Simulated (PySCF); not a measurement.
I3Zr, charge +1, quintet, geometry from GFN2-xTB of the parent state (such geometries of metal compounds can be far from the true shape) (the multiplicity is a formal guess) (all electrons, no relativity); PBE/3-21G in PySCF.

The PySCF input:
```python
from pyscf import gto, scf, dft

mol = gto.Mole()
mol.atom = '''
    Zr   -0.39336319    0.40525880    0.89381686
    I    -1.84730484   -1.56262782   -0.41912409
    I     0.06718708    2.11587631   -1.24441120
    I     2.07699564   -0.85910419    0.98895652
'''
mol.basis = '3-21g'
mol.charge = 1
mol.spin = 4
mol.verbose = 4
mol.build()

mf = dft.UKS(mol)
mf.xc = 'pbe'
mf.kernel()
mf.analyze()
```

Output, abridged:

```
PySCF version 2.14.0

[INPUT] verbose = 4
[INPUT] num. atoms = 4
[INPUT] num. electrons = 198
[INPUT] charge = 1
[INPUT] spin (= nelec alpha-beta = 2S) = 4
[INPUT] symmetry False subgroup None
[INPUT] Mole.unit = angstrom
[INPUT] Symbol           X                Y                Z      unit          X                Y                Z       unit  Magmom
[...]
nuclear repulsion = 2266.72486833897
number of shells = 53
number of NR pGTOs = 324
number of NR cGTOs = 129
basis = 3-21g
ecp = {}

******** <class 'pyscf.dft.uks.UKS'> ********
method = UKS
initial guess = minao
damping factor = 0
level_shift factor = 0
DIIS = <class 'pyscf.scf.diis.CDIIS'>
diis_start_cycle = 1
diis_space = 8
diis_damp = 0
SCF conv_tol = 1e-09
SCF conv_tol_grad = None
SCF max_cycles = 50
direct_scf = True
direct_scf_tol = 1e-13
number electrons alpha = 101  beta = 97
XC library pyscf.dft.libxc version 7.1.2
    S. Lehtola, C. Steigemann, M. J. T. Oliveira, and M. A. L. Marques,  SoftwareX 7, 1–5 (2018)
XC functionals = pbe
    J. P. Perdew, K. Burke, and M. Ernzerhof,  Phys. Rev. Lett. 77, 3865 (1996)
    J. P. Perdew, K. Burke, and M. Ernzerhof,  Phys. Rev. Lett. 78, 1396 (1997)
    J. P. Perdew, K. Burke, and M. Ernzerhof,  Phys. Rev. Lett. 77, 3865 (1996)
    J. P. Perdew, K. Burke, and M. Ernzerhof,  Phys. Rev. Lett. 78, 1396 (1997)
radial grids:
    Treutler-Ahlrichs [JCP 102, 346 (1995); DOI:10.1063/1.469408] (M4) radial grids

becke partition: Becke, JCP 88, 2547 (1988); DOI:10.1063/1.454033
pruning grids: <function nwchem_prune>
grids dens level: 3
symmetrized grids: False
atomic radii adjust function: <function treutler_atomic_radii_adjust>
small_rho_cutoff = 0
Set gradient conv threshold to 3.16228e-05
tot grids = 88264
init E= -24135.5037103003

cycle= 1 E= -24191.436936624  delta_E= -55.9  |g|= 0.615  |ddm|= 2.81

cycle= 2 E= -24190.1126825075  delta_E= 1.32  |g|= 0.92  |ddm|= 5.26

cycle= 3 E= -24191.1246376398  delta_E= -1.01  |g|= 0.734  |ddm|= 5.38

cycle= 4 E= -24191.3762632993  delta_E= -0.252  |g|= 0.584  |ddm|= 1.72

cycle= 5 E= -24191.4245712591  delta_E= -0.0483  |g|= 0.504  |ddm|= 2.04

cycle= 6 E= -24191.5783788696  delta_E= -0.154  |g|= 0.296  |ddm|= 1.78

cycle= 7 E= -24191.3365578235  delta_E= 0.242  |g|= 0.467  |ddm|= 2.16

cycle= 8 E= -24191.6802444168  delta_E= -0.344  |g|=  0.1  |ddm|= 1.45

cycle= 9 E= -24191.6175337814  delta_E= 0.0627  |g|= 0.226  |ddm|= 1.54

cycle= 10 E= -24191.6664057242  delta_E= -0.0489  |g|= 0.14  |ddm|= 0.349

cycle= 11 E= -24191.6830366556  delta_E= -0.0166  |g|= 0.0918  |ddm|= 0.63

cycle= 12 E= -24191.6648964022  delta_E= 0.0181  |g|= 0.145  |ddm|= 1.39

cycle= 13 E= -24191.6838327651  delta_E= -0.0189  |g|= 0.0855  |ddm|= 0.757

cycle= 14 E= -24191.6807318177  delta_E= 0.0031  |g|= 0.0984  |ddm|= 1.37

cycle= 15 E= -24191.6897099676  delta_E= -0.00898  |g|= 0.062  |ddm|= 1.02

cycle= 16 E= -24191.6745989584  delta_E= 0.0151  |g|= 0.12  |ddm|= 1.41

cycle= 17 E= -24191.6835215852  delta_E= -0.00892  |g|= 0.0937  |ddm|= 1.13

cycle= 18 E= -24191.682252289  delta_E= 0.00127  |g|= 0.0951  |ddm|= 0.264

cycle= 19 E= -24191.6788257251  delta_E= 0.00343  |g|= 0.103  |ddm|= 0.583

cycle= 20 E= -24191.6840881644  delta_E= -0.00526  |g|= 0.0839  |ddm|= 0.266

cycle= 21 E= -24191.6722361174  delta_E= 0.0119  |g|= 0.127  |ddm|= 0.712

cycle= 22 E= -24191.6732643771  delta_E= -0.00103  |g|= 0.118  |ddm|= 0.84

cycle= 23 E= -24191.6735191472  delta_E= -0.000255  |g|= 0.122  |ddm|= 0.457

cycle= 24 E= -24191.6794132491  delta_E= -0.00589  |g|= 0.107  |ddm|= 1.32

cycle= 25 E= -24191.6905195071  delta_E= -0.0111  |g|= 0.0636  |ddm|= 0.616

cycle= 26 E= -24191.6816458889  delta_E= 0.00887  |g|= 0.0928  |ddm|= 1.32

cycle= 27 E= -24191.6823809343  delta_E= -0.000735  |g|= 0.0906  |ddm|= 1.31

cycle= 28 E= -24191.6868889227  delta_E= -0.00451  |g|= 0.0759  |ddm|= 0.245

cycle= 29 E= -24191.6900572532  delta_E= -0.00317  |g|= 0.0648  |ddm|= 1.41

cycle= 30 E= -24191.6844194766  delta_E= 0.00564  |g|= 0.0836  |ddm|= 1.42

cycle= 31 E= -24191.6692519202  delta_E= 0.0152  |g|= 0.135  |ddm|= 0.801

cycle= 32 E= -24191.6681457405  delta_E= 0.00111  |g|= 0.138  |ddm|= 0.172

cycle= 33 E= -24191.687823159  delta_E= -0.0197  |g|= 0.0764  |ddm|= 1.28

cycle= 34 E= -24191.6864888394  delta_E= 0.00133  |g|= 0.079  |ddm|= 0.179

cycle= 35 E= -24191.6871332015  delta_E= -0.000644  |g|= 0.0749  |ddm|= 0.266

cycle= 36 E= -24191.6918303204  delta_E= -0.0047  |g|= 0.0598  |ddm|= 0.531

cycle= 37 E= -24191.6881110366  delta_E= 0.00372  |g|= 0.0771  |ddm|= 0.219

cycle= 38 E= -24191.688110922  delta_E= 1.15e-07  |g|= 0.0773  |ddm|= 0.115

cycle= 39 E= -24191.685866902  delta_E= 0.00224  |g|= 0.08  |ddm|= 1.38

cycle= 40 E= -24191.6860087026  delta_E= -0.000142  |g|= 0.0792  |ddm|= 0.0708

cycle= 41 E= -24191.6941506894  delta_E= -0.00814  |g|= 0.0452  |ddm|= 0.785

cycle= 42 E= -24191.6724989456  delta_E= 0.0217  |g|= 0.125  |ddm|= 1.42

cycle= 43 E= -24191.6757147276  delta_E= -0.00322  |g|= 0.114  |ddm|= 0.127

cycle= 44 E= -24191.67678346  delta_E= -0.00107  |g|= 0.111  |ddm|= 0.0819

cycle= 45 E= -24191.6722845678  delta_E= 0.0045  |g|= 0.125  |ddm|= 0.147

cycle= 46 E= -24191.6784571972  delta_E= -0.00617  |g|= 0.105  |ddm|= 0.254

cycle= 47 E= -24191.6836259795  delta_E= -0.00517  |g|= 0.0875  |ddm|= 0.406

cycle= 48 E= -24191.6746407421  delta_E= 0.00899  |g|= 0.117  |ddm|= 0.532

cycle= 49 E= -24191.663270816  delta_E= 0.0114  |g|= 0.15  |ddm|= 0.39

cycle= 50 E= -24191.4541191817  delta_E= 0.209  |g|= 0.368  |ddm|= 1.61
SCF not converged.
SCF energy = -24191.4541191817 after 50 cycles  <S^2> = 6.0035227  2S+1 = 5.0014089
**** SCF Summaries ****
Total Energy =                      -24191.454119181671558
Nuclear Repulsion Energy =            2266.724868338974829
One-electron Energy =               -37802.051128722261637
Two-electron Energy =                11343.872141201618433
Two-electron Coulomb Energy =        11983.208338305019424
DFT Exchange-Correlation Energy =     -639.336197103401560
**** MO energy ****
                             alpha | beta                alpha | beta
[...]
To work with the spin densities directly, `use mulliken_meta_spin()` only printing them here.

 ** Mulliken spin pop alpha/beta on meta-lowdin orthogonal AOs **
 ** Mulliken Spin Density (per AO)  **
spin_pop of  0 Zr 1s        0.00000
spin_pop of  0 Zr 2s        0.00000
spin_pop of  0 Zr 3s        0.00000
spin_pop of  0 Zr 4s        0.00006
spin_pop of  0 Zr 5s        0.06885
spin_pop of  0 Zr 6s        0.00119
spin_pop of  0 Zr 2px      -0.00000
spin_pop of  0 Zr 2py      -0.00000
spin_pop of  0 Zr 2pz      -0.00000
spin_pop of  0 Zr 3px       0.00000
spin_pop of  0 Zr 3py      -0.00000
spin_pop of  0 Zr 3pz       0.00000
spin_pop of  0 Zr 4px      -0.00003
spin_pop of  0 Zr 4py      -0.00006
spin_pop of  0 Zr 4pz      -0.00010
spin_pop of  0 Zr 5px       0.00292
spin_pop of  0 Zr 5py       0.00103
spin_pop of  0 Zr 5pz       0.00558
spin_pop of  0 Zr 6px       0.00056
spin_pop of  0 Zr 6py       0.00042
spin_pop of  0 Zr 6pz       0.00243
spin_pop of  0 Zr 3dxy      0.00000
spin_pop of  0 Zr 3dyz      0.00000
spin_pop of  0 Zr 3dz^2     0.00000
spin_pop of  0 Zr 3dxz      0.00000
spin_pop of  0 Zr 3dx2-y2    0.00000
spin_pop of  0 Zr 4dxy      0.31844
spin_pop of  0 Zr 4dyz      0.20556
spin_pop of  0 Zr 4dz^2     0.63698
spin_pop of  0 Zr 4dxz      0.22328
spin_pop of  0 Zr 4dx2-y2    0.52877
spin_pop of  0 Zr 5dxy      0.00027
spin_pop of  0 Zr 5dyz      0.00025
spin_pop of  0 Zr 5dz^2     0.00025
spin_pop of  0 Zr 5dxz      0.00019
spin_pop of  0 Zr 5dx2-y2    0.00036
spin_pop of  1 I 1s       -0.00000
spin_pop of  1 I 2s        0.00000
spin_pop of  1 I 3s       -0.00000
spin_pop of  1 I 4s       -0.00000
spin_pop of  1 I 5s        0.00173
spin_pop of  1 I 6s        0.00053
spin_pop of  1 I 2px       0.00000
spin_pop of  1 I 2py       0.00000
spin_pop of  1 I 2pz       0.00000
spin_pop of  1 I 3px       0.00005
spin_pop of  1 I 3py       0.00003
spin_pop of  1 I 3pz       0.00004
spin_pop of  1 I 4px       0.00022
spin_pop of  1 I 4py       0.00011
spin_pop of  1 I 4pz       0.00020
spin_pop of  1 I 5px       0.67190
spin_pop of  1 I 5py       0.37063
spin_pop of  1 I 5pz       0.66524
spin_pop of  1 I 6px       0.00005
spin_pop of  1 I 6py       0.00014
spin_pop of  1 I 6pz       0.00006
spin_pop of  1 I 3dxy      0.00000
spin_pop of  1 I 3dyz      0.00000
spin_pop of  1 I 3dz^2     0.00000
spin_pop of  1 I 3dxz      0.00000
spin_pop of  1 I 3dx2-y2    0.00000
spin_pop of  1 I 4dxy     -0.00000
spin_pop of  1 I 4dyz      0.00000
spin_pop of  1 I 4dz^2     0.00000
spin_pop of  1 I 4dxz      0.00000
spin_pop of  1 I 4dx2-y2    0.00000
spin_pop of  2 I 1s       -0.00000
spin_pop of  2 I 2s        0.00000
spin_pop of  2 I 3s       -0.00000
spin_pop of  2 I 4s       -0.00000
spin_pop of  2 I 5s        0.00226
spin_pop of  2 I 6s        0.00101
spin_pop of  2 I 2px       0.00000
spin_pop of  2 I 2py       0.00000
spin_pop of  2 I 2pz       0.00000
spin_pop of  2 I 3px       0.00001
spin_pop of  2 I 3py       0.00001
spin_pop of  2 I 3pz       0.00000
spin_pop of  2 I 4px       0.00003
spin_pop of  2 I 4py       0.00002
spin_pop of  2 I 4pz       0.00000
spin_pop of  2 I 5px       0.06640
spin_pop of  2 I 5py       0.05298
spin_pop of  2 I 5pz       0.02143
spin_pop of  2 I 6px       0.00030
spin_pop of  2 I 6py       0.00052
spin_pop of  2 I 6pz       0.00022
spin_pop of  2 I 3dxy      0.00000
spin_pop of  2 I 3dyz      0.00000
spin_pop of  2 I 3dz^2     0.00000
spin_pop of  2 I 3dxz      0.00000
spin_pop of  2 I 3dx2-y2    0.00000
spin_pop of  2 I 4dxy     -0.00000
spin_pop of  2 I 4dyz     -0.00000
spin_pop of  2 I 4dz^2     0.00000
spin_pop of  2 I 4dxz      0.00000
spin_pop of  2 I 4dx2-y2    0.00000
spin_pop of  3 I 1s       -0.00000
spin_pop of  3 I 2s       -0.00000
spin_pop of  3 I 3s       -0.00000
spin_pop of  3 I 4s       -0.00000
spin_pop of  3 I 5s        0.00100
spin_pop of  3 I 6s        0.00033
spin_pop of  3 I 2px       0.00000
spin_pop of  3 I 2py       0.00000
spin_pop of  3 I 2pz       0.00000
spin_pop of  3 I 3px       0.00000
spin_pop of  3 I 3py       0.00001
spin_pop of  3 I 3pz       0.00000
spin_pop of  3 I 4px       0.00001
spin_pop of  3 I 4py       0.00004
spin_pop of  3 I 4pz       0.00001
spin_pop of  3 I 5px       0.01797
spin_pop of  3 I 5py       0.09984
spin_pop of  3 I 5pz       0.02672
spin_pop of  3 I 6px       0.00028
spin_pop of  3 I 6py       0.00018
spin_pop of  3 I 6pz       0.00025
spin_pop of  3 I 3dxy      0.00000
spin_pop of  3 I 3dyz      0.00000
spin_pop of  3 I 3dz^2     0.00000
spin_pop of  3 I 3dxz      0.00000
spin_pop of  3 I 3dx2-y2    0.00000
spin_pop of  3 I 4dxy     -0.00000
spin_pop of  3 I 4dyz     -0.00000
spin_pop of  3 I 4dz^2    -0.00000
spin_pop of  3 I 4dxz     -0.00000
spin_pop of  3 I 4dx2-y2    0.00000
 ** Mulliken Spin Density (per atom)  **
spin density of  0 Zr =      1.99723
spin density of  1 I =      1.71095
spin density of  2 I =      0.14518
spin density of  3 I =      0.14664
 ** Mulliken pop alpha/beta on meta-lowdin orthogonal AOs **
 ** Mulliken pop       alpha | beta **
In total           101.00000 | 97.00000
 ** Mulliken atomic charges   ( Nelec_alpha | Nelec_beta ) **
charge of  0Zr =      0.46205  (    20.76759     18.77036 )
charge of  1I =      1.32897  (    26.69099     24.98004 )
charge of  2I =     -0.42115  (    26.78317     26.63799 )
charge of  3I =     -0.36987  (    26.75825     26.61161 )

WARN: System has nonzero charge 1; the dipole moment is origin-dependent.
Location of origin: [0. 0. 0.]

Dipole moment(X, Y, Z, Debye): -17.10039, -11.26623,  1.02290
```

The run did not converge; its last values are not results.
